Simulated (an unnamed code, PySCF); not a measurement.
Si(F)(OH)2(OMe) (CH5FO3Si), SMILES [Si](O)(O)(F)OC. Atoms are numbered in the order given.

```xyz
11

C      2.2478    -0.5159    -0.0458
O      0.9408    -0.7859    -0.5187
Si    -0.3930     0.0048    -0.0024
O     -0.6180    -0.2728     1.5947
O     -1.7109    -0.4735    -0.8470
F     -0.1539     1.5930    -0.2347
H      2.3435    -0.7632     1.0258
H      2.9572    -1.1369    -0.6124
H      2.5181     0.5454    -0.1889
H     -1.3898     0.1221     2.0152
H     -1.6705    -0.4009    -1.8073
```

Geometry optimised at r2SCAN-D4/def2-SVP. The structure was generated by enumeration, and PubChem lists no compound with its InChIKey, so it may never have been made. The values are those of a single conformer.

Two levels are set side by side: PBE-D3(BJ)/def2-SVP (unnamed code) and r2SCAN-D4/def2-SVP (unnamed code). Each level has its own optimised geometry; the coordinates shown are those of the second. Frequencies come from the Hessian of PySCF at each geometry. Differences are taken from unrounded values.

| quantity | r2SCAN-D4 | PBE-D3(BJ) | PBE-D3(BJ) minus r2SCAN-D4 |
|---|---|---|---|
| mean bond length (Å) | 1.318 | 1.329 | 0.011 |
| bond C1–O2 (Å) | 1.416 | 1.420 | 0.004 |
| bond O2–Si3 (Å) | 1.634 | 1.649 | 0.015 |
| bond Si3–O4 (Å) | 1.637 | 1.652 | 0.015 |
| bond Si3–O5 (Å) | 1.637 | 1.652 | 0.015 |
| bond Si3–F6 (Å) | 1.623 | 1.637 | 0.014 |
| bond C1–H7 (Å) | 1.104 | 1.112 | 0.008 |
| bond C1–H8 (Å) | 1.100 | 1.109 | 0.009 |
| bond C1–H9 (Å) | 1.104 | 1.113 | 0.008 |
| bond O4–H10 (Å) | 0.964 | 0.972 | 0.009 |
| bond O5–H11 (Å) | 0.964 | 0.973 | 0.009 |
| highest harmonic wavenumber (cm⁻¹) | 3900 | 3781 | -119 |
| mean harmonic wavenumber (cm⁻¹) | 1201 | 1169 | -32 |
| zero-point energy (kcal/mol) | 46.36 | 45.11 | -1.25 |
